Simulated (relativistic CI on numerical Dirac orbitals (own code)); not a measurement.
## Radial parameters of Rf¹⁰²⁺

These numbers are calculated, not measured: Dirac-Coulomb-Breit CI, separate exchange-only KLI orbitals for each configuration, model QED, unscaled Slater integrals (own radial code, finite nucleus).

Slater integrals F^k, G^k are unscaled and averaged over j, outside the closed core (none); ζ comes from projecting the Hamiltonian with its Breit term on Σ l·s of the shell.

- 1s2s: G^0(1s,2s) = 1.0259e+06 cm⁻¹; <r>(1s) = 0.01114, <r^2>(1s) = 0.0001778, <r>(2s) = 0.04423, <r^2>(2s) = 0.002386 (bohr units).
- 1s2p: G^1(1s,2p) = 1.0248e+06, ζ(2p) = 4.3657e+07 cm⁻¹; <r>(1s) = 0.01114, <r^2>(1s) = 0.0001778, <r>(2p) = 0.04194, <r^2>(2p) = 0.002197 (bohr units).
- 1s3s: G^0(1s,3s) = 258980 cm⁻¹; <r>(1s) = 0.01113, <r^2>(1s) = 0.0001776, <r>(3s) = 0.1068, <r^2>(3s) = 0.01321 (bohr units).

Averages of the first 10 configurations, taken without configuration mixing, which lowers the lowest level and can move excited configurations by several eV; other configurations of the list can lie among them:

```csv
Configuration,Parity,States,Average energy above the lowest level (eV)
1s²,even,1,2
1s2s,even,4,128621
1s2p,odd,12,134110
1s3s,even,4,154975
1s3p,odd,12,156606
1s3d,even,20,157751
1s4s,even,4,163809
1s4p,odd,12,164484
1s4d,even,20,164963
1s4f,odd,28,165122
```

Run time: a run of the calculation behind this took 2.7 s of wall time on one thread (processor not recorded).
